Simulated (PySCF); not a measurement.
One of the candidates below gave these computed data.

All candidates are C3H9BO.

| technique | computed result |
| --- | --- |
| Triplet | lowest triplet excitation (Tamm–Dancoff): 5.73 eV [TDA CAM-B3LYP/def2-SVPD] |
| 1H NMR | chemical shifts (computed TMS as zero) by class: 5.12 (2 H), 4.02 (1 H), 1.29 (6 H) ppm [GIAO PBE0/pcSseg-1] |
| 13C NMR | chemical shifts (computed TMS as zero) by class: 80.7 (1 C), 26.5 (2 C) ppm [GIAO PBE0/pcSseg-1] |
| Dipole | 1.85 D [CAM-B3LYP/def2-SVPD] |
| XPS | B1s 196.4, C1s 290.8 (×2), C1s 292.4, O1s 538.7 eV [ΔSCF SCAN, pcX-2 on the ionised atom, pcseg-1 elsewhere, spin-free X2C] |
| Rotational structure | rotational constants A, B, C: 7.649, 3.913, 2.936 GHz [PBE0-D3(BJ)/def2-SVP] |
| NMR, other nuclei | isotropic shieldings of nuclei other than C and H, by class: 55 (1 B), 61 (1 O) ppm [GIAO PBE0/pcSseg-1] |

Electronic properties: PySCF, gas phase, density fitting. Levels stand in brackets. Geometry: PBE0-D3(BJ)/def2-SVP, one conformer, isolated molecule. Each NMR value is the plain mean over a class of atoms that symmetry, rotation or inversion makes alike.

Task: Which candidate is it?
A. `CCBOC`
B. `COB(C)C`
C. `[H]B([H])OC(C)C`

Result: C. It is `[H]B([H])OC(C)C`. 3 carbons fall into 2 classes; from least to most shielded: carbon bonded to 2 C, O and H (80.7 ppm), carbon bonded to C and 3 H (26.5 ppm, 2 C). Hydrogen classes from least to most shielded: 2 H on a boron bonded to O and 2 H (5.12 ppm), 1 H on a carbon bonded to 2 C, O and H (4.02 ppm), 6 H on 2 like atoms (carbon bonded to C and 3 H) (1.29 ppm). The other shieldings belong to: 55 ppm, boron bonded to O and 2 H; 61 ppm, oxygen bonded to B and C. The core levels belong to: B1s 196.4 eV, boron bonded to O and 2 H; C1s 290.8 eV, carbon bonded to C and 3 H; C1s 292.4 eV, carbon bonded to 2 C, O and H; O1s 538.7 eV, oxygen bonded to B and C. One atom of each topological class was ionised and stands for its class. The hole state at 196.4 eV has ⟨S²⟩ = 0.83 against 0.75, so that value is less sure. By its constants the optimised geometry is an asymmetric top.

The others, at the same levels:
- `CCBOC` fails: it has 3 carbon classes against 2; its computed 13C shifts are 53.4 (1 C), 13.1 (1 C), 11.0 (1 C) ppm, core binding energies are B1s 196.2, C1s 290.1, C1s 290.5, C1s 292.5, O1s 538.7 eV and 1H shifts are 5.34 (1 H), 3.60 (3 H), 1.11 (3 H), 0.59 (2 H) ppm.
- `COB(C)C` fails: its computed core binding energies are B1s 196.0, C1s 290.0 (×2), C1s 292.3, O1s 538.4 eV, rotational constant A is 7.282 GHz (against 7.649 GHz) and smallest rotational constant is 2.573 GHz (against 2.936 GHz).

Each candidate is one conformer, not necessarily the lowest. The conformers computed, where there is a choice (atom-mapped SMILES and torsion angles):
- `[CH3:1][CH2:2][BH:3][O:4][CH3:5]`: C1–C2–B3–O4 180°, C2–B3–O4–C5 0°

Cost: 8 timed runs behind this (inputs of 14 atoms) took 9.6 to 37 s of wall time each (median 25 s), on one thread of Arm Neoverse V1 or Arm Neoverse V2. Among them: PBE0/pcSseg-1 NMR shielding (2 runs), 9.6 to 14 s each; TDDFT CAM-B3LYP/def2-SVPD, 28 s; PBE0-D3(BJ)/def2-SVP geometry optimisation (2 runs), 20 to 37 s each. This isn't a like-for-like benchmark. The hosts were shared with other jobs, which can slow a run.
